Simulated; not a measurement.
Two members of one family (Series GeMe3X), computed with an electronic-structure code in the gas phase. The two geometries come from different levels. Binding counts from free atoms in the multiplicity of their measured ground term, without zero-point energy. A dash marks a value that wasn't run or was left out as unsound. The structures are stationary points that may keep the symmetry of their start.

First: GeMe3(NHMe) (singlet, charge 0, B3LYP-D4/def2-SVP geometry).

```
atom   x (Å)   y (Å)   z (Å)
 Ge1  -0.201  -0.301  -0.247
  C2   1.318  -1.516   0.024
  H3   2.077  -1.356  -0.757
  H4   0.981  -2.564  -0.019
  H5   1.788  -1.350   1.005
  C6  -1.507  -0.544   1.215
  H7  -1.875  -1.583   1.238
  H8  -2.371   0.126   1.082
  H9  -1.045  -0.324   2.190
 C10  -1.061  -0.604  -1.985
 H11  -1.915   0.076  -2.125
 H12  -1.434  -1.638  -2.054
 H13  -0.342  -0.436  -2.802
 N14   0.481   1.423  -0.309
 C15   1.151   2.006   0.837
 H16  -0.137   2.087  -0.768
 H17   0.487   2.289   1.684
 H18   1.894   1.297   1.240
 H19   1.712   2.914   0.551
```

```csv
level,HOMO (eV),LUMO (eV),gap (eV),vertical IE (eV),binding per atom (eV)
PBE-D4/def2-SVP,-4.58,0.57,5.15,–,3.88
PBE-D4/def2-TZVP,-4.82,0.01,4.82,7.94,3.86
r2SCAN-D4/def2-TZVP,-5.08,0.71,5.79,–,3.81
PBE0-D4/def2-SVP,-6.02,1.40,7.42,–,3.84
PBE0-D4/def2-TZVP,-6.18,0.79,6.97,8.12,3.82
```

Second: GeMe3(OiPr) (singlet, charge 0, PBE-D4/def2-SVP geometry).

```
atom   x (Å)   y (Å)   z (Å)
 Ge1   0.474   0.718  -0.879
  C2  -0.883   2.097  -0.519
  H3  -1.889   1.650  -0.397
  H4  -0.923   2.811  -1.367
  H5  -0.630   2.661   0.401
  C6   2.272   1.466  -1.069
  H7   2.354   2.064  -2.000
  H8   3.017   0.646  -1.108
  H9   2.513   2.116  -0.205
 C10   0.005  -0.378  -2.445
 H11   0.632  -1.292  -2.464
 H12   0.186   0.192  -3.380
 H13  -1.060  -0.684  -2.421
 O14   0.644  -0.343   0.590
 C15  -0.455  -0.714   1.413
 C16   0.129  -1.262   2.715
 C17  -1.368  -1.732   0.722
 H18  -1.072   0.187   1.665
 H19   0.749  -2.159   2.502
 H20  -0.669  -1.546   3.431
 H21   0.782  -0.505   3.192
 H22  -1.832  -1.307  -0.192
 H23  -0.783  -2.627   0.423
 H24  -2.190  -2.058   1.393
```

Task: Estimate how these quantities change from the first to the second (second minus first).

Result: 
```csv
level,Δ HOMO (eV),Δ LUMO (eV),Δ gap (eV),Δ vertical IE (eV),Δ binding per atom (eV)
PBE-D4/def2-SVP,-0.93,-0.12,0.81,–,0.19
PBE-D4/def2-TZVP,-0.87,-0.06,0.81,0.61,0.18
r2SCAN-D4/def2-TZVP,-0.91,-0.10,0.81,–,0.18
PBE0-D4/def2-SVP,-1.05,-0.11,0.94,–,0.18
PBE0-D4/def2-TZVP,-0.99,-0.05,0.94,0.79,0.17
```

Run times: 22 timed runs behind this (inputs of 19 to 24 atoms) took 1.8 to 35 s of wall time each (median 6.8 s), on 2 to 4 threads of AMD EPYC 7R13 or Intel Xeon at 2.5 GHz, plus one NVIDIA H100 GPU for 11 of the runs. Of these: PBE-D4/def2-SVP single point (2 runs, 19 to 24 atoms), 2 to 3.3 s each on 2 to 4 threads, plus one NVIDIA H100 GPU for one of the runs; PBE-D4/def2-TZVP single point (6 runs, 19 to 24 atoms), 2.4 to 11 s each on 2 to 4 threads, plus one NVIDIA H100 GPU for 3 of the runs; PBE-D4/def2-SVP relaxation (24 atoms), 8.5 s on one NVIDIA H100 GPU, with 2 threads; B3LYP-D4/def2-SVP relaxation (19 atoms), 35 s on 4 threads. The times give a sense of scale, and aren't a controlled comparison. The hosts and some GPUs were shared, and the program was a development build.
